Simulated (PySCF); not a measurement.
These are ωB97X-D3(BJ)/def2-TZVP // PBE0-D3(BJ)/def2-TZVP in PySCF values and carry that method's errors. All species are isolated molecules in the gas phase. One relaxed conformer stands for a flexible species; it need not be the lowest. Excitations are Tamm–Dancoff values on a coarser integration grid. The basis has no diffuse functions, so Rydberg states are missing or too high.

Reference species (SMILES): `C=[Si]([SiH3])[SiH3]` (neutral, multiplicity 1).

The S1–T1 gap (TDA) is 2.70 eV. The T1 excitation (TDA) is 2.45 eV and the HOMO is -8.83 eV. The HOMO–LUMO gap comes out as 9.09 eV.

Changed species: `[SiH2]=[SiH]C[SiH3]` (Si–Si–C–Si torsion 71°).

Question: What does the change do to the S1–T1 gap (TDA), T1 excitation (TDA), HOMO and HOMO–LUMO gap?

Answer: the S1–T1 gap (TDA) falls by 0.31 eV, to 2.39 eV; the T1 excitation (TDA) drops by 0.72 eV, to 1.73 eV; the HOMO rises by 1.02 eV, to -7.81 eV; the HOMO–LUMO gap decreases by 1.32 eV, to 7.77 eV.
